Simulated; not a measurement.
Z-matrix (Å, degrees):
```
Si
O 1 1.6597
H 2 0.9586 1 117.30
H 1 1.4961 2 110.94 3 62.94
Si 1 2.3384 4 108.91 2 -117.61
H 5 1.4872 1 110.54 4 -176.34
H 5 1.4875 6 109.03 1 123.05
H 5 1.4893 6 108.57 7 118.45
Si 1 2.3484 4 107.04 2 122.88
H 9 1.4882 1 111.08 4 174.20
H 9 1.4890 10 108.73 1 120.66
H 9 1.4910 10 108.16 11 117.51
```
Charge +1, spin multiplicity 2.

Method: frozen-core CCSD(T)/cc-pVTZ // PBE0-D3(BJ)/def2-TZVP. The geometry is that of the parent before the electron was removed.

The HF energy is -946.09102 Ha and the MP2 correlation energy is -0.59672 Ha.

Estimate the CCSD correlation energy, the (T) correction, the total energy and the T1 diagnostic.


The CCSD correlation energy is -0.66262 Ha and the (T) correction is -0.02416 Ha. The CCSD(T) total energy is -946.77780 Ha and the T1 diagnostic is 0.022.
